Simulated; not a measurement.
```yaml
crystal:
  periodic: [false, false, false]
  atoms:
    - {symbol: Cu, position_ang: [0.126310, -2.345702, 0.257100]}
    - {symbol: Cu, position_ang: [-1.189199, 2.136968, 0.081929]}
    - {symbol: Cu, position_ang: [-0.154290, 0.900750, -1.733355]}
    - {symbol: Cu, position_ang: [1.019782, 1.414033, 0.315019]}
    - {symbol: Cu, position_ang: [1.426747, -0.629407, -0.776923]}
    - {symbol: Cu, position_ang: [-0.938484, -0.242672, 0.198843]}
    - {symbol: Cu, position_ang: [-0.695023, 1.027110, 2.123695]}
    - {symbol: Cu, position_ang: [1.026257, -0.567464, 1.618631]}
    - {symbol: Te, position_ang: [-0.622110, -1.693614, -2.084930]}
basis:
  gaussian: {orbitals: def2-TZVP, initial_orbitals: start.molden}
hamiltonian: {xc: pbe0, dispersion: d4}
scf: {omitted_lower_state_checks: [starts]}
output: {orbitals: {seedname: orbitals}}
```

The file start.molden holds the orbitals of an earlier run on this structure, at another level or in another basis.

```sh
$ dft run in.yaml --threads 4 --pin off --events-out ev --progress --plain --max-ram 6963MiB
```

Does this run fit into the memory that it is given?

No. It has 410 basis functions, and the program plans for 8 GiB where 7 GiB are given.

Run time: the PBE0-D4/def2-TZVP single point behind this (9 atoms in its input) lasted 15 s of wall time on 4 threads of Arm Neoverse V1. The host was shared with other jobs. The program was a development build.
